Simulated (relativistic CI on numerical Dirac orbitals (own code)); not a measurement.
Radial Dirac CI calculation of Cn I.

Command:

```sh
python run_levels.py task.json out
```

Input:

```
atom Cn  Z=112  charge=0  electrons=112
nucleus A=285  rms_radius_fm=6.0716
hamiltonian dirac-coulomb  breit=on  qed=on  c_scale=1
orbitals kli  potential=per-configuration
slater_scale 1
correlation none
mixing on
grid step=0.0125 r_max=323.6
scf mixing=0.4 start=previous max_iterations=30 tolerance=2e-08 node_fill=0.05
configurations
  [Rn] 5f14 6d10 7s2
  [Rn] 5f14 6d10 7s 7p
  [Rn] 5f14 6d10 7s 7d
end
```

Output:

```
SCF 1: [Rn] 5f14 6d10 7s2
 iter      energy (Ha)   residual   last orbital (Ha)
    1    -47319.766367   1.56e+00     -0.45265
    2    -47326.095574   7.81e-01     -0.43022
    3    -47327.760404   3.33e-01     -0.48638
    4    -47328.082262   3.60e-02     -0.51199
    5    -47328.096231   6.46e-03     -0.51543
    6    -47328.097621   9.55e-04     -0.51740
    7    -47328.097850   3.83e-04     -0.51773
    8    -47328.097991   3.88e-05     -0.51773
    9    -47328.097979   3.28e-05     -0.51772
   10    -47328.097984   4.64e-07     -0.51774
   11    -47328.097983   4.86e-08     -0.51774
   12    -47328.097983   8.93e-09     -0.51774
SCF 2: [Rn] 5f14 6d10 7s 7p
 iter      energy (Ha)   residual   last orbital (Ha)
    1    -47327.813827   3.13e-02     -0.18383
    2    -47327.829833   2.15e-02     -0.16820
    3    -47327.828816   9.83e-03     -0.15113
    4    -47327.829163   1.31e-03     -0.13746
    5    -47327.829380   8.88e-05     -0.13729
    6    -47327.829346   8.41e-05     -0.13722
    7    -47327.829359   3.04e-05     -0.13723
    8    -47327.829357   4.41e-06     -0.13723
    9    -47327.829357   1.37e-06     -0.13723
   10    -47327.829357   1.78e-08     -0.13723
SCF 3: [Rn] 5f14 6d10 7s 7d
 iter      energy (Ha)   residual   last orbital (Ha)
    1    -47327.687537   8.28e-02     -0.08521
    2    -47327.722137   1.60e-02     -0.07241
    3    -47327.722732   7.47e-03     -0.06252
    4    -47327.723143   1.38e-03     -0.05397
    5    -47327.723446   3.18e-04     -0.05376
    6    -47327.723439   2.16e-04     -0.05366
    7    -47327.723443   4.89e-05     -0.05367
    8    -47327.723446   1.25e-05     -0.05367
    9    -47327.723444   2.64e-06     -0.05367
   10    -47327.723445   2.31e-07     -0.05367
   11    -47327.723445   7.85e-08     -0.05367
   12    -47327.723445   3.04e-09     -0.05367
orbital energies (Ha): 5f5/2 -2.9171  5f7/2 -2.6888  6s -5.0977  6p1/2 -3.6971  6p3/2 -2.1022  6d3/2 -0.5508  6d5/2 -0.4352  7s -0.5177
configuration averages (Ha): Dirac-Coulomb, Breit, QED
  7s2                         -47328.097983   79.703082   56.940858
  7s 7p                       -47327.829357   79.702524   56.939070
  7s 7d                       -47327.723445   79.701949   56.939003
levels: no., configuration, term, J, E (cm-1), weight
   1 7s2                    1S   0                0.0  1.00
   2 7s 7p                  3P*  0            38538.8  1.00
   3 7s 7p                  3P*  1            45375.4  0.93
   4 7s 7p                  3P*  2            61717.5  1.00
   5 7s 7p                  1P*  1            72682.3  0.93
   6 7s 7d                  3D   1            81454.7  1.00
   7 7s 7d                  3D   2            81486.3  0.92
   8 7s 7d                  3D   3            81560.0  1.00
   9 7s 7d                  1D   2            81639.9  0.92
lowest total energy -47191.454043 Ha
end: converged
```

Against the reference input this run has: iteration limit 30, start potential previous. The reference run ends at -47191.454043 Ha with Breit and QED terms. The change (iteration limit 30, start potential previous) leaves the energy and the levels as they were.

With so few configurations and no correlation, terms lie too far apart (by 10 to 50 % or more near neutrality), their order can be wrong, and levels of other configurations are missing.
